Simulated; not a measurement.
A geometry optimisation was started from the structure below. H9NSi3 (intended: SMILES N[SiH2][SiH2][SiH3]), positions of N1 and Si3 exchanged.

```xyz
13

N     -0.3490    -0.7187     0.6384
Si     1.0770     0.5737    -0.4918
Si     2.7183     0.3924     0.1956
Si    -2.3923    -0.4768    -0.2265
H      3.3386     1.0459    -0.3323
H      2.6741     0.7461     1.1773
H      0.6506     1.9770    -0.3869
H      1.0874     0.1670    -1.9047
H      0.0692    -2.1239     0.5286
H     -0.3616    -0.3146     2.0520
H     -3.3404    -1.3242     0.5117
H     -2.8011     0.9315    -0.1198
H     -2.3709    -0.8754    -1.6416
```
Charge 0, spin multiplicity 1.

Level of theory: PBE/def2-TZVP, restricted as run.

After 38 energy evaluations the energy has fallen by 1501.3 kJ/mol and it rearranges. Against the start: Newly counted as bonds: N1–Si2 (2.23 → 2.00 Å), N1–Si4 (2.23 → 1.82 Å), N1–H9 (1.47 → 1.04 Å), N1–H10 (1.47 → 1.03 Å). The end point (C1): minimum.

Final geometry:
Bond lengths (Å): N1–Si2 2.002, N1–Si4 1.818, N1–H9 1.039, N1–H10 1.027, Si2–Si3 2.317, Si2–H7 1.510, Si2–H8 1.510, Si3–H5 1.522, Si3–H6 1.523, Si4–H11 1.493, Si4–H12 1.486, Si4–H13 1.484; angles (°): Si2–N1–Si4 114.7, Si2–N1–H9 99.5, Si2–N1–H10 109.1, Si4–N1–H9 113.2, Si4–N1–H10 112.4, H9–N1–H10 107.0, N1–Si2–Si3 98.0, N1–Si2–H7 93.9, N1–Si2–H8 94.8, Si3–Si2–H7 130.7, Si3–Si2–H8 121.9, H7–Si2–H8 104.4, Si2–Si3–H5 95.2, Si2–Si3–H6 96.1, H5–Si3–H6 99.6, N1–Si4–H11 108.4, N1–Si4–H12 106.7, N1–Si4–H13 106.1, H11–Si4–H12 111.0, H11–Si4–H13 111.4, H12–Si4–H13 113.1.

Another start of this set ends 139.7 kJ/mol lower at this level (the intended structure, SMILES N[SiH2][SiH2][SiH3]; C1). Bonds are judged by distance (1.2 times the sum of covalent radii, 1.32 for bridging hydrogen, 1.5 where pieces are held stiffly; atoms across a flat four-ring of two O, N, S or halogen bridges, and doubly bridged s-block atoms, are not joined).
